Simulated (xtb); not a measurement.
C₂H₃, charge +1, singlet, at a GFN2-xTB geometry (a state made from the parent by changing its charge), atoms displaced at random by about 0.05 Å a coordinate. Base run: GFN1-xTB run with xtb.

Here is a job for xtb.
```
$ xtb mol.xyz --gfn 1 --chrg 1 --opt --json

# file mol.xyz
5

C      0.68890054    -0.07560630     0.10031347
C     -0.48697723    -0.08737408     0.07241659
H      1.63333167    -0.27039932     0.06452739
H     -1.14139502     1.05358540    -0.11125522
H     -1.35232819    -0.63533586    -0.05118881
```

The base run was repeated with changes; each row names its change, and settings that it needs were set with it.

```tsv
change	ΔE vs base (mEh)	optimiser steps
base	0.000	18
engine = lbfgs	0.000	-
opt level = vtight	0.000	19
opt level = lax	0.007	16
opt level = tight	0.000	19
opt level = loose	0.131	11
alpb = acetonitrile	-94.645	18
opt level = sloppy	0.131	11
engine = inertial	0.009	-
opt level = extreme	0.000	20
```
